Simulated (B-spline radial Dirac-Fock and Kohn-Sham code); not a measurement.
**The Os-like isoelectronic sequence (76 electrons), Z = 89 to 98**

Model: ΔSCF Dirac-Fock with Breit, self-energy and vacuum polarisation, finite nucleus, configuration average. Program: a B-spline atomic structure program. Binding energies in eV, tabulated ground configurations ([Xe] 4f14 5d8 throughout). No correlation.

| ion | 3p1/2 | 3p3/2 | 5p1/2 | outermost level | NIST ionisation energy |
| --- | --- | --- | --- | --- | --- |
| Ac¹³⁺ | 4885.1 | 4144.7 | 425.6 | 283.4 (5d) | 279 ± 3 |
| Th¹⁴⁺ | 5083.6 | 4299.1 | 464.6 | 314.2 (5d) | 310 ± 3 |
| Pa¹⁵⁺ | 5287.8 | 4457.0 | 505.2 | 346.3 (5d) | 342 ± 3 |
| U¹⁶⁺ | 5497.9 | 4618.4 | 547.2 | 379.6 (5d) | 375 ± 3 |
| Np¹⁷⁺ | ? | ? | ? | ? | ? |
| Pu¹⁸⁺ | 5936.2 | 4951.7 | 636.0 | 449.9 (5d) | 444 ± 3 |
| Am¹⁹⁺ | 6164.7 | 5123.5 | 682.8 | 486.8 (5d) | 481 ± 4 |
| Cm²⁰⁺ | 6399.6 | 5298.9 | 731.1 | 524.9 (5d) | 518 ± 4 |
| Bk²¹⁺ | 6641.0 | 5477.7 | 781.0 | 564.1 (5d) | 557 ± 4 |
| Cf²²⁺ | 6889.2 | 5659.9 | 832.5 | 604.6 (5d) | 597 ± 4 |

Question: Fill in the row of Np¹⁷⁺.

Answer: 3p1/2 5714.0, 3p3/2 4783.3, 5p1/2 590.9, outermost 414.2 (5d), NIST 408 ± 3 eV.

NIST's values are for the lowest levels; a dash marks a value that is missing or belongs to another shell. Their kind here: theoretical. Where a p, d or f shell is open in either ion the computed value averages over both j values and all terms, while the table refers to the lowest levels; that difference holds spin-orbit splitting (largest in heavy or highly charged ions), term energies where several electrons share open shells, and correlation, and it can reach 10 % or more.
